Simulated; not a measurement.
Values are calculated unless marked as measured or tabulated.
Question: Isoelectronic series with 18 electrons, each ion in its NIST ground configuration. Code: a radial shooting solver on a logarithmic mesh with Libxc functionals. Model: Dirac Kohn-Sham, BLYP, spin-unpolarised, spherical densities, finite nucleus; Fermi nuclear charge, rms radius of each element as measured or else 0.836 A^(1/3) + 0.57 fm. Total energies (hartree) and orbital eigenvalues (hartree) (* marks an orbital that is empty in some or all of the ions):

| ion | configuration | E (hartree) | 4s1/2* | 3d5/2* | 3d3/2* | 3p3/2 | 3p1/2 |
|---|---|---|---|---|---|---|---|
| In31+ | [Ar] | -5185.67482 | -38.93576 | -65.01269 | -65.43354 | -70.91113 | -72.74045 |
| Sb33+ | [Ar] | -5664.91132 | -43.67930 | -72.92895 | -73.44243 | -79.22501 | -81.43806 |
| I35+ | [Ar] | -6167.39565 | -48.70664 | -81.29106 | -81.91165 | -88.00070 | -90.65719 |
| Cs37+ | [Ar] | -6693.4979 | -54.02144 | -90.09923 | -90.84286 | -97.23999 | -100.4063 |
| La39+ | [Ar] | -7243.6120 | -59.62766 | -99.35372 | -100.2379 | -106.9448 | -110.6945 |
| Pr41+ | [Ar] | -7818.1635 | -65.52954 | -109.0548 | -110.0985 | -117.1172 | -121.5316 |
| Pm43+ | [Ar] | -8417.5979 | -71.73163 | -119.2029 | -120.4269 | -127.7594 | -132.9282 |
| Eu45+ | [Ar] | -9042.3850 | -78.23874 | -129.7983 | -131.2252 | -138.8735 | -144.8958 |
| Tb47+ | [Ar] | -9693.1237 | -85.05653 | -140.8414 | -142.4956 | -150.4619 | -157.4465 |
| Ho49+ | [Ar] | -10370.2583 | -92.19009 | -152.3326 | -154.2405 | -162.5272 | -170.5937 |
| Tm51+ | [Ar] | -11074.4966 | -99.64602 | -164.2725 | -166.4623 | -175.0719 | -184.3515 |
| Lu53+ | [Ar] | -11806.3777 | -107.4303 | -176.6615 | -179.1637 | -188.0988 | -198.7353 |
| Ta55+ | [Ar] | -12566.7603 | -115.5508 | -189.5000 | -192.3474 | -201.6106 | -213.7618 |
| Ir59+ | [Ar] | -14175.7812 | -132.8296 | -216.5279 | -220.1730 | -230.1010 | -245.8162 |
| Au61+ | [Ar] | -15026.1298 | -142.0050 | -230.7185 | -234.8210 | -245.0857 | -262.8845 |
| Tl63+ | [Ar] | -15908.2770 | -151.5500 | -245.3609 | -249.9633 | -260.5678 | -280.6769 |
| Bi65+ | [Ar] | -16823.2460 | -161.4749 | -260.4557 | -265.6032 | -276.5507 | -299.2181 |
| At67+ | [Ar] | -17772.2241 | -171.7911 | -276.0035 | -281.7440 | -293.0377 | -318.5355 |
| Fr69+ | [Ar] | -18756.0106 | -182.5080 | -292.0051 | -298.3896 | -310.0329 | -338.6581 |

Estimate the row of Re57+ ([Ar]).

Answer: E (hartree) -13356.2875; 4s1/2* -124.0145; 3d5/2* -202.7886; 3d3/2* -206.0162; 3p3/2 -215.6103; 3p1/2 -229.4490.

Run times: 20 timed runs behind this took 0.05 to 0.06 s of wall time each (median 0.05 s), on one thread (processor not recorded).
